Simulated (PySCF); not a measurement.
**Substituent effects on chemical shifts**

Parent skeleton `[F:1][CH:2]([F:3])[O:4][CH:5]1[CH2:6][O:7]1`; one hydrogen on atom 6 is replaced by X. Hydrogens on one atom are averaged.

Fast rotation and ring inversion assumed for equivalent nuclei, one computed conformer, gas phase, relativity neglected. σ from GIAO-PBE0/pcSseg-1; GFN2-xTB structure; PySCF 2.14.0 with density-fitted response routines.

Scale: ¹⁹F (σ = 170.95 ppm) vs CFCl3; ¹³C (σ = 186.93 ppm) and ¹H (σ = 31.72 ppm) against TMS; ¹⁷O (σ = 336.08 ppm) vs H2O (reference shieldings calculated alike).

Known members:
```json
{"X": "iPr", "F1": "-99.9", "C2": "124.4", "F3": "-107.7", "O4": "140.1", "C5": "75.8", "C6": "62.7", "O7": "71.1", "H(C2)": "6.60", "H(C5)": "4.78"}
{"X": "CHF2", "F1": "-102.6", "C2": "123.8", "F3": "-106.2", "O4": "143.0", "C5": "73.1", "C6": "54.6", "O7": "66.7", "H(C2)": "6.63", "H(C5)": "4.85"}
{"X": "CN", "F1": "-106.5", "C2": "122.4", "F3": "-86.4", "O4": "140.4", "C5": "79.0", "C6": "39.7", "O7": "63.6", "H(C2)": "6.72", "H(C5)": "4.64"}
{"X": "CH3", "F1": "-108.8", "C2": "123.8", "F3": "-101.3", "O4": "145.7", "C5": "77.1", "C6": "54.5", "O7": "71.7", "H(C2)": "6.55", "H(C5)": "4.36"}
{"X": "CH=NMe", "F1": "-94.6", "C2": "119.7", "F3": "-114.9", "O4": "126.3", "C5": "78.5", "C6": "51.6", "O7": "47.1", "H(C2)": "6.63", "H(C5)": "4.62"}
```

Four more derivatives gave (δ, ppm):
```csv
compound,F1,C2,F3,O4,C5,C6,O7,H(C2),H(C5)
1,-106.5,123.9,-101.5,143.1,76.4,61.5,87.1,6.60,4.87
2,-107.3,124.2,-103.1,139.9,76.0,75.2,93.7,6.71,4.41
3,-107.5,124.4,-99.8,141.3,75.5,62.0,71.2,6.64,4.74
4,-95.9,119.7,-110.6,118.1,77.9,73.3,71.4,6.71,4.87
```

**Question.** Their substituents are CHCl2, OCHO, OSiH3, cPr. Which is which?

**Answer.** 1: X = CHCl2 (FC(F)O[C@@H]1O[C@@H]1C(Cl)Cl); 2: X = OSiH3 (FC(F)O[C@@H]1O[C@@H]1O[SiH3]); 3: X = cPr (FC(F)O[C@@H]1O[C@@H]1C1CC1); 4: X = OCHO (O=CO[C@@H]1O[C@@H]1OC(F)F).

Unscaled 19F shifts against computed CFCl3 carry errors that often reach 10 to 50 ppm. Experimental scales use liquid or dissolved standards, which lie at an offset from isolated H2O (liquid H2O: subtract about 36 ppm).

Time and hardware: 9 timed runs behind this (PBE0/pcSseg-1 NMR shielding; inputs of 12 to 20 atoms) needed 35 to 66 s of wall time each (median 44 s), on one thread of Arm Neoverse N1 or Arm Neoverse V1. The hosts were shared with other jobs, which can slow a run.
